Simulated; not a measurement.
Reactions of CH₇BrSi₂ (`C[SiH2][SiH2]Br`).

Calculated with an electronic-structure code (gas phase, PBE0-D4/def2-TZVP geometries, no zero-point term in ΔE). CCSD(T)/CBS adds triple-zeta CCSD(T) − MP2 to the extrapolated MP2 energy (def2 sets, frozen cores). This one scheme is used for every species. For Br, Ti outer-core shells are correlated without core-valence functions, which leaves a few kJ/mol of doubt a bond. Scalar relativity is left out up to krypton. One conformer a species, not always the lowest.

Order these by ΔE at CCSD(T)/CBS, lowest first. (An estimate is asked.)
A. `C[SiH2][SiH2]Br` + `CNC(O)F` → `O[SiH2][SiH2]Br` + `CNC(C)F`
B. `C[SiH2][SiH2]Br` + `CC(C)S` → `[SiH3][SiH2]Br` + `CSC(C)C`
C. `C[SiH2][SiH2]Br` + `C#[C][Ti]([F])([F])[F]` → `C#C[SiH2][SiH2]C` + `[F][Ti]([F])([F])[Br]`
D. `C[SiH2][SiH2]Br` + `C=CN=C` → `C=N[SiH2]C` + `C=C[SiH2]Br`
E. `C[SiH2][SiH2]Br` + `BN` → `BN[SiH2]C` + `[SiH3]Br`
F. `C[SiH2][SiH2]Br` + `[CH3][AlH][Cl]` → `C[SiH2][Al]([CH3])[Cl]` + `[SiH3]Br`
G. `C[SiH2][SiH2]Br` + `OC(F)Cl` → `C[SiH2]C(O)F` + `Cl[SiH2]Br`

G (-113.2 kJ/mol), A (-103.7 kJ/mol), D (-70.2 kJ/mol), C (-61.8 kJ/mol), E (-40.6 kJ/mol), F (+1.7 kJ/mol), B (+48.9 kJ/mol).

Largest T1 diagnostic: 0.023, for `C#[C][Ti]([F])([F])[F]`.

Wall-clock times of runs on species here (5 to 15 atoms): PBE0-D4/def2-TZVP relaxation (21 runs), 3.3 to 37 s each; PBE0-D4/def2-TZVP vibrational analysis (15 runs), 9 s to 4.4 min each. They ran on 2 to 4 threads of various AMD EPYC, Arm Neoverse and Intel Xeon processors (where recorded). Some hosts were shared, so the times are rough. The program was a development build.
